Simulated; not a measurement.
Harmonic frequencies (cm⁻¹) at PBE0-D4/def2-TZVP from the program: 114, 202, 397, 418, 484, 565, 747, 838, 890, 899, 991, 1107, 1200, 1331, 1421, 1465, 1678, 2627, 3149, 3259, 3822.

Each molecule was computed in one conformer, which needn't be the lowest.

(1) Which molecule is it?
A. `OC1(F)BC1`
B. `B/C=C(/O)F`
C. `C=C(F)BO`
D. `C=C(O)BF`

## Answers

(1) D.

Wall times of runs on species here: PBE0-D4/def2-TZVP vibrational analysis (4 runs), 2 to 5.3 min each. They ran on 2 threads of various AMD EPYC, Arm Neoverse and Intel Xeon processors. Shared hosts; development build.
